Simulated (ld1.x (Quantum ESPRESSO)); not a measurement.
Building the PAW potential for Ba (PBEsol, scalar-relativistic).

* Element: barium
* Generator: ld1.x (Quantum ESPRESSO) 7.5
* Type: PAW
* Functional: PBEsol
* Relativity: scalar-relativistic
* Frozen core: [Kr] 4d10
* Valence charge: 10
* Reference configuration: 5s2 5p6 5d0 6s1.5 6p0.5
* Partial waves: 5s (bound): rcut 2.15, rcutus 2.30 bohr; 6s (bound): rcut 2.15, rcutus 2.30 bohr; 5p (bound): rcut 2.60, rcutus 3.15 bohr; 6p (bound): rcut 2.60, rcutus 3.15 bohr; 5d (bound, empty): rcut 3.40, rcutus 4.10 bohr; 5d channel at 0.3 Ry: rcut 3.40, rcutus 4.10 bohr
* Local potential: all-electron potential smoothed inside 3.20 bohr (lloc = -1)
* Core correction: Bessel-smoothed model core inside 1.15 bohr
* Augmentation charge: PSQ, inside the norm-conserving radii

(1) Does the generator finish with these settings?

## Answers

(1) No. ld1.x (Quantum ESPRESSO) 7.5 stopped with "new_paw_hamiltonian: negative rho": the spherical valence density built from the smooth waves and the augmentation charge turned negative at some radius.

Cost: the calculation behind this lasted 0.22 s of wall time on one thread (processor not recorded).
